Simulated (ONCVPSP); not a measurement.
**Before and after: ONCV potential for At (Z = 85)**

* Element: astatine
* Generator: ONCVPSP 4.0.1
* Type: optimised norm-conserving Vanderbilt (ONCV)
* Functional: PBEsol
* Relativity: scalar-relativistic
* Frozen core: [Kr] 4d10 4f14
* Valence charge: 25
* Reference configuration: 5s2 5p6 5d10 6s2 6p5
* Partial waves: 5s+6s: rc 1.40 bohr, ncon 4, nbas 7, qcut 7.9 1/bohr, 2 projectors; 5p+6p: rc 1.55 bohr, ncon 4, nbas 8, qcut 8.5 1/bohr, 3 projectors, debl 2.7 Ha; 5d: rc 1.80 bohr, ncon 4, nbas 9, qcut 7.3 1/bohr, 1 projector
* Local potential: polynomial inside 1.05 bohr (lpopt 5, dvloc0 4 Ha)
* Core correction: Teter function, fcfact 2.75, rcfact 1.4

Change: d: rc 1.48.

Cutoffs: the cutoffs (Ha) at which the residual kinetic energy of the hardest occupied pseudo-wave falls to 1 and 0.1 mHa per electron; they do not see the model core or the augmentation charge, which bear on the density cutoff. Errors are all-electron minus pseudo energies relative to the spin-unpolarised reference configuration.

Task: What does the change do?

Result: The potential gets harder (29 Ha and 64 Ha → 29 Ha and 108 Ha); the errors of the 4 common tests hardly move; neither file shows a bound ghost. A smaller radius makes the pseudo-wave follow the all-electron one further in, where it bends more sharply, so more plane waves are needed.

```tsv
quantity	base	changed
cutoff, loose	29 Ha	29 Ha
cutoff, tight	64 Ha	108 Ha
loose cutoff by channel	s 29 Ha, p 22 Ha, d 23 Ha	s 29 Ha, p 22 Ha, d 27 Ha
bound ghosts	none	none
GHOST(+) flags under 300 eV	s at 215.0 eV	s at 215.0 eV
error for 5s2 5p6 5d10 6s2 6p4, meV [ΔE 10.52 eV]	-4.9	-4.9
error for 5s2 5p6 5d10 6s2 6p3, meV [ΔE 29.28 eV]	-15	-15
error for 5s2 5p6 5d10 6s2 6p2, meV [ΔE 56.97 eV]	-31	-30
error for 5s2 5p6 5d10 6s1 6p5, meV [ΔE 24.10 eV]	-11	-11
s: phases at 1.42 bohr within 0.05 rad from the reference energy up to (Ha; the scan ends near 5)	to the end of the scan	to the end of the scan
p: phases at 1.57 bohr within 0.05 rad from the reference energy up to (Ha; the scan ends near 5)	to the end of the scan	to the end of the scan
rms error of d²Exc/dni dnj with the model core, mHa	0.83	0.62
```

Of two timed runs behind this, the shorter took 4.8 s of wall time and the longer 5.2 s, on one thread (processor not recorded).
